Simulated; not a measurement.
Reactions of `CC(=N)O`.

Isolated molecules relaxed with PBE0-D4/def2-TZVP; ΔE leaves out vibrations. CCSD(T)/CBS is the MP2 limit (def2-TZVPP, def2-QZVPP) plus CCSD(T) − MP2 in def2-TZVPP, frozen cores. This one scheme is used for every species. DFT in def2-TZVPP. For Se outer-core shells are correlated without core-valence functions, which leaves a few kJ/mol of doubt a bond. Scalar relativity is left out up to krypton. Each species was taken in one conformer, which may not be the lowest.

| reaction | ωB97M-V (kJ/mol) |
| --- | --- |
| `CC(=N)O` + `O[SiH]1C=N1` → `CO[SiH]1C=N1` + `N=CO` | 86 |
| `CC(=N)O` + CH₃NH₂ → `CNC(C)=N` + H₂O | -13 |
| `CC(=N)O` + H₂Se → `CC(=N)[SeH]` + H₂O | 30 |
| `CC(=N)O` + H–F → `N=C(O)F` + CH₄ | 11 |
| `CC(=N)O` + `C=N` → `C=NC(=N)O` + CH₄ | -5 |
| `CC(=N)O` + `NCN` → `CNCN` + `N=CO` | 53 |

(1) Give the CCSD(T)/CBS values in the same order. (An estimate is asked.)

Largest T1 diagnostic: 0.015, for `C=NC(=N)O`.

Answers

(1) Computed: 88, -20, 14, 27, -4, 53 kJ/mol.

Wall-clock times of runs on species here: PBE0-D4/def2-TZVP vibrational analysis (14 runs), 0.8 s to 2.9 min each. They ran on 2 to 4 threads of various AMD EPYC and Arm Neoverse processors (where recorded). Some shared hosts; development build.
